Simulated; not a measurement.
Reactions of CH7FSi2 (`F[SiH2]C[SiH3]`).

Calculated with an electronic-structure code (gas phase, PBE0-D4/def2-TZVP geometries, no zero-point term in ΔE). CBS: MP2 limit from def2 TZ/QZ plus the TZ coupled-cluster correction, frozen cores. This one scheme is used for every species, atoms too. Functionals use def2-TZVPP. No spin–orbit coupling; open shells (•) take unrestricted orbitals. Spin–orbit coupling would lower the free atoms: a little for F. For Br, Ga, Ge outer-core shells are correlated without core-valence functions, so the limit isn't a true one: a few kJ/mol of doubt a bond, and 10 to 20 or more in all where bonds break to atoms. Scalar relativity is left out up to krypton. Each species was taken in one conformer, which may not be the lowest.

| reaction | B2PLYP (kJ/mol) |
| --- | --- |
| `F[SiH2]C[SiH3]` → `C[SiH](F)[SiH3]` | 10 |
| `F[SiH2]C[SiH3]` + `SSS` → `[SiH3]CSSS` + `F[SiH3]` | 54 |
| `F[SiH2]C[SiH3]` + F• → `F[SiH2]C[SiH2]`• + H–F | -177 |
| `F[SiH2]C[SiH3]` + `N[CH2][GeH3]` → `[SiH3]N[CH2][GeH3]` + `C[SiH2]F` | -46 |
| `F[SiH2]C[SiH3]` + `N[Si@H](O)[Si@H](N)O` → `O[SiH2]C[SiH2]F` + `N[SiH2][SiH](N)O` | 11 |
| `F[SiH2]C[SiH3]` + `[OH][GaH][SH]` → `[OH][Ga]([SiH3])[SH]` + `C[SiH2]F` | -24 |
| `F[SiH2]C[SiH3]` + `O[SiH](O)Br` → `O[SiH](Br)O[SiH3]` + `C[SiH2]F` | -106 |
| `F[SiH2]C[SiH3]` → `[CH2]` (triplet) + `F[SiH2][SiH3]` | 485 |
| `F[SiH2]C[SiH3]` → `C[SiH3]` + `F[SiH]` | 204 |
| `F[SiH2]C[SiH3]` + `[NH2][GeH3]` → `F[SiH2][NH][GeH3]` + `C[SiH3]` | -77 |

Q: Give the CCSD(T)/CBS values in the same order. (Estimate.)

A: the program gave: 11, 53, -184, -42, 11, -22, -102, 497, 215, -74 kJ/mol.

Largest T1 diagnostic: 0.015, for `F[SiH]`.

Wall times of runs on species here (2 to 14 atoms): PBE0-D4/def2-TZVPP single point (23 runs), 0.15 to 5.5 s each on 2 to 4 threads, plus one NVIDIA H100 GPU for one of the runs; PBE0-D4/def2-TZVP vibrational analysis (19 runs), 1.2 s to 3 min each on 2 to 4 threads. They ran on various AMD EPYC, Arm Neoverse and Intel Xeon processors (where recorded). Some hosts and some GPUs were shared, so the times are rough. The program was a development build.
